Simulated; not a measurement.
Reactions of `CCCSC`.

Computed with an electronic-structure code on PBE0-D4/def2-TZVP structures; ΔE is electronic, products minus reactants. CCSD(T)/CBS adds triple-zeta CCSD(T) − MP2 to the extrapolated MP2 energy (def2 sets, frozen cores). This one scheme is used for every species. Functionals use def2-TZVPP. For Se outer-core shells are correlated without core-valence functions, which leaves a few kJ/mol of doubt a bond. Scalar relativity is left out up to krypton. One conformer a species, not always the lowest. Close contacts that the SMILES don't draw, and that count in the energies: Al···S 2.49 Å in `CSC[CH2][AlH2]`.

| reaction | ωB97M-V (eV) | CCSD/CBS(def2) (eV) |
| --- | --- | --- |
| `CCCSC` + CH₃NH₂ → `CNCSC` + ethane | 0.20 | 0.22 |
| `CCCSC` + `NN` → `CCNN` + `CSC` | 0.18 | 0.20 |
| `CCCSC` + `[AlH3]` → `CSC[CH2][AlH2]` + CH₄ | -0.88 | -0.81 |
| `CCCSC` + H₂Se → `CSC[SeH]` + ethane | 0.07 | 0.06 |
| `CCCSC` + H₂ → propane + CH₃SH | -0.63 | -0.67 |
| `CCCSC` + `O=C[SiH](O)O` → `CO[SiH](O)C=O` + `CCCS` | 0.51 | 0.52 |
| `CCCSC` + H₂S → `CCCS` + CH₃SH | 0.10 | 0.09 |
| `CCCSC` + `O[SiH2]S` → `CO[SiH2]S` + `CCSC` | 0.63 | 0.64 |
| `CCCSC` + `C=C(O)C=N` → `C=C(C=N)OC` + `CCSC` | 0.82 | 0.80 |
| `CCCSC` + `C[NH][AlH][F]` → `C[N](C)[AlH][F]` + `CCCS` | 0.24 | 0.25 |

(1) Give the CCSD(T)/CBS values in the same order. (An estimate is asked.)

Largest T1 diagnostic: 0.014, for `O=C[SiH](O)O`.

Answers

(1) Computed: 0.22, 0.21, -0.86, 0.05, -0.60, 0.54, 0.10, 0.66, 0.82, 0.25 eV.

Wall times of runs on species here (2 to 15 atoms): PBE0-D4/def2-TZVPP single point (26 runs), 0.05 to 6 s each on 2 to 4 threads; CCSD(T)/def2-TZVPP single point (26 runs), 0.1 s to 15 min each on 2 to 4 threads, plus one NVIDIA H100 GPU for one of the runs. They ran on various AMD EPYC, Arm Neoverse and Intel Xeon processors (where recorded). Some hosts and some GPUs were shared with other jobs. The program was a development build.
